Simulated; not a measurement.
Reactions of C2H7FGaN (`C[NH][GaH][CH2]F`).

Isolated molecules relaxed with PBE0-D4/def2-TZVP; ΔE leaves out vibrations. CCSD(T)/CBS is the MP2 limit (def2-TZVPP, def2-QZVPP) plus CCSD(T) − MP2 in def2-TZVPP, frozen cores. This one scheme is used for every species. Functionals use def2-TZVPP. def2 core potentials past Kr. For Ga, Sn outer-core shells are correlated without core-valence functions, which leaves a few kJ/mol of doubt a bond. Scalar relativity is left out up to krypton. One conformer a species, not always the lowest.

| reaction | CCSD/CBS(def2) (kJ/mol) | PBE0-D4 (kJ/mol) |
| --- | --- | --- |
| `C[NH][GaH][CH2]F` + CH₄ → `C[NH][GaH][CH3]` + fluoromethane | -15 | -12 |
| `C[NH][GaH][CH2]F` + CH₄ → `[CH3][GaH][CH2]F` + CH₃NH₂ | 68 | 65 |
| `C[NH][GaH][CH2]F` + NH₃ → `[NH2][GaH][CH2]F` + CH₃NH₂ | 3 | 4 |
| `C[NH][GaH][CH2]F` + `[SnH4]` → `F[CH2][GaH][SnH3]` + CH₃NH₂ | -6 | -10 |
| `C[NH][GaH][CH2]F` → `[CH]F` + `C[NH][GaH2]` | 370 | 393 |
| `C[NH][GaH][CH2]F` + H₂ → `C[NH][GaH2]` + fluoromethane | -50 | -50 |
| `C[NH][GaH][CH2]F` + H₂S → `F[CH2][GaH][SH]` + CH₃NH₂ | -50 | -59 |
| `C[NH][GaH][CH2]F` + `[OH][Sn]([OH])([F])[F]` → `C[O][Sn]([OH])([F])[F]` + `[NH2][GaH][CH2]F` | 21 | 24 |
| `C[NH][GaH][CH2]F` + H₂ → `C[NH][GaH][CH3]` + H–F | -142 | -133 |
| `C[NH][GaH][CH2]F` + `[SiH3]Cl` → `F[CH2][GaH][SiH2]Cl` + CH₃NH₂ | 44 | 29 |

(1) Give the CCSD(T)/CBS values in the same order. (Best estimate.)

Largest T1 diagnostic: 0.018, for `[CH]F`.

Results:

(1) Computed: -14, 70, 5, -3, 373, -45, -49, 22, -140, 45 kJ/mol.

Wall times of runs on species here (2 to 12 atoms): PBE0-D4/def2-TZVPP single point (20 runs), 0.05 to 7 s each on 2 to 4 threads; PBE0-D4/def2-TZVP vibrational analysis (17 runs), 0.15 s to 5.5 min each on 2 to 4 threads, plus one NVIDIA H100 GPU for one of the runs. They ran on various AMD EPYC, Arm Neoverse and Intel Xeon processors (where recorded). Some hosts and some GPUs were shared, so the times are rough. The program was a development build.
